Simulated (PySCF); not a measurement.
Below is a simulated gas-phase C 1s photoelectron spectrum of `F/C=C/Br`.

Every computed line was given a Gaussian of 0.4 eV full width at half maximum and an area set by the number of equivalent atoms; the highest printed point is 100. Method used: delta-SCF UKS SCAN, pcX-2 on the ionised atom, pcseg-1 elsewhere, spin-free X2C (PySCF 2.14.0).

(binding energy (eV), intensity): (291.4, 0), (291.5, 3), (291.6, 11), (291.7, 33), (291.8, 67), (291.9, 97), (292.0, 100), (292.1, 73), (292.2, 37), (292.3, 14), (292.4, 3), (292.5, 1), (292.6, 0), (292.7, 1), (292.8, 3), (292.9, 12), (293.0, 34), (293.1, 68), (293.2, 98), (293.3, 100), (293.4, 72), (293.5, 36), (293.6, 13), (293.7, 3), (293.8, 1)

Task: Count the maxima, the lines and the sites behind this envelope.

Result: The curve has 2 maxima (at 292.0 and 293.3 eV). Under it lie 2 lines from 2 inequivalent carbon sites.

Task: Decompose the envelope and assign each component. Numbering: `[F:1]/[CH:2]=[CH:3]/[Br:4]`.

Result: 
```tsv
position (eV)	relative area	line	atoms	environment
291.96	1	C 1s	C3	alkene CH carbon
293.25	1	C 1s	C2	vinylic C–F carbon
```

Task: Above which line width would these two lines show one maximum?

Result: Two equal Gaussians merge once their distance is under 2σ = FWHM/1.177. With 1.30 eV between them that is a full width over 1.53 eV.

Lowest listed C 1s: C3, bonded to Br, C (double bond) and H. Highest, 1.29 eV above it: C2, bonded to F, C (double bond) and H. Summing the Pauling electronegativity differences to the bonded atoms, each weighted by its formal bond order, gives +0.06 for the lowest site and +1.08 for the highest.

No satellites, vibrations or lifetime broadening are included. Geometry: PBE0-D3(BJ)/def2-SVP; no solvent, vibrations or thermal averaging.

Run time: the PySCF run behind this (6 atoms in its input) needed 7.8 s (wall time) on one thread (processor not recorded).
